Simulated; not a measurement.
Au(CO)Me (C2H3AuO). Total charge 0; triplet. Geometry PBE0-D4/def2-SVP, that of the neutral singlet; atoms count from 1.

Cartesian coordinates in Å:
```
Au -0.3162 0.4182 0.3231
C -1.3222 1.7487 1.3599
O -1.9011 2.5143 1.9589
C 0.7330 -0.9695 -0.7547
H 1.6355 -0.5220 -1.2018
H 0.1189 -1.3822 -1.5715
H 1.0520 -1.8075 -0.1138
```

In the def2 sets Au takes a core potential; there is no spin–orbit coupling. At PBE0-D4/def2-TZVP a singlet of charge 0 lies 4.22 eV below the triplet at the same geometry.

Question: Estimate the Mulliken populations from the PBE0/def2-TZVP orbitals of the program.

Answer: 
```json
{"atom": "Au1", "charge (e)": "0.37", "spin (α − β)": "1.00", "d electrons": "9.34"}
{"atom": "C2", "charge (e)": "-0.21", "spin (α − β)": "0.43", "d electrons": "–"}
{"atom": "O3", "charge (e)": "-0.09", "spin (α − β)": "0.17", "d electrons": "–"}
{"atom": "C4", "charge (e)": "-0.60", "spin (α − β)": "0.42", "d electrons": "–"}
{"atom": "H5", "charge (e)": "0.17", "spin (α − β)": "-0.01", "d electrons": "–"}
{"atom": "H6", "charge (e)": "0.18", "spin (α − β)": "-0.01", "d electrons": "–"}
{"atom": "H7", "charge (e)": "0.17", "spin (α − β)": "-0.01", "d electrons": "–"}
```
Mulliken values depend strongly on the basis.

Question: Where does the spin sit?

Answer: Summed by element: Au 1.00, C 0.85, O 0.17, H -0.03, of 2 unpaired in all. Largest on single atoms: Au1 1.00, C2 0.43, C4 0.42.

Question: And the Mayer bond orders between heavy atoms (over 0.3)?

Answer: Au1–C2 1.14 (1.96 Å); Au1–C4 0.89 (2.05 Å); C2–O3 2.23 (1.13 Å).
